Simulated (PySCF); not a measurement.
Molecule: 2-ethylsulfinylpropane (SMILES O=[S@](CC)C(C)C).

Geometry (Å), atoms numbered from 1 in this order:
```xyz
19

C     2.3667   -0.5163   -0.4155
C     1.7239   -0.0551    0.8730
S     0.3625    1.1784    0.5351
O     0.8029    1.9110   -0.6552
C    -0.9318   -0.0449   -0.0612
C    -1.6297   -0.6115    1.1597
C    -1.8721    0.7191   -0.9733
H     1.7770   -1.2885   -0.9053
H     2.4467    0.3379   -1.0886
H     3.3637   -0.9109   -0.2346
H     2.4377    0.4927    1.4877
H     1.2967   -0.8642    1.4592
H    -0.4161   -0.8238   -0.6241
H    -0.9389   -1.1580    1.7979
H    -2.0707    0.1938    1.7436
H    -2.4247   -1.2922    0.8603
H    -2.5623    0.0429   -1.4743
H    -1.2948    1.2520   -1.7264
H    -2.4466    1.4468   -0.4032
```

Frames of a GFN2-xTB Langevin trajectory at 400 K; GIAO PBE0/pcSseg-1 shieldings in PySCF 2.14, gas phase, non-relativistic; equivalent atoms averaged within each frame.

Chemical shifts δ = σref − σ; ¹³C (σref 186.93) and ¹H (σref 31.72) vs TMS; ³³S (σref 503.73) vs CS2; ¹⁷O (σref 336.08) vs H2O, all at this level. The references are static minima.

Q: How do the shifts (ppm) fluctuate along the trajectory?

A: 
```tsv
time (fs)	C5	C2	C7	C6	C1	S3	O4	H12	H11	H13
optimised geometry	53.3	45.9	17.3	17.8	-0.1	321	35.2	2.21	2.63	2.48
250	56.1	49.1	16.7	16.2	-1.5	319	35.1	3.63	2.87	2.20
425	67.7	50.1	18.0	19.0	2.5	331	57.4	3.06	2.48	2.93
625	67.0	57.7	26.5	22.2	7.8	343	61.4	2.54	2.94	3.06
800	54.2	52.5	16.4	30.9	0.0	302	20.5	1.71	4.09	1.84
1000	53.9	54.2	25.7	25.3	1.4	292	19.9	2.23	2.45	3.26
mean of frames	59.8	52.7	20.6	22.7	2.0	317	38.8	2.64	2.97	2.66
standard deviation	7.0	3.4	5.0	5.7	3.5	21	19.7	0.74	0.67	0.61
```

5 frames give an uncertainty of the mean of about the standard deviation over 2.2 at best, since frames this close in time may not be independent; classical motion lacks zero-point vibration, and the reference would need the same averaging.

Cost: 6 timed runs behind this (PBE0/pcSseg-1 NMR shielding; inputs of 19 atoms) needed 14 to 98 s of wall time each (median 74 s), on one thread of AMD EPYC 9R45 or Intel Xeon at 2.5 GHz. The hosts were shared with other jobs, which can slow a run.
